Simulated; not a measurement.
ITl, singlet, at a GFN2-xTB geometry (such geometries of metal compounds can be far from the true shape) (core potentials on I, Tl).

Input for the program:
Input:
```yaml
crystal:
  periodic: [false, false, false]
  atoms:
    - {symbol: Tl, position_ang: [-0.00000000, -0.00000000, -1.11644266]}
    - {symbol: I, position_ang: [0.00000000, 0.00000000, 1.70626142]}
basis:
  gaussian:
    orbitals: def2-QZVPP.json
hamiltonian:
  xc: pbe
```
The basis file holds def2-QZVPP in the JSON format of the Basis Set Exchange.

### Question
What does this run give for the number of basis functions, total energy?

### Answer

- number of basis functions: 164
- total energy: -470.3379 Eh
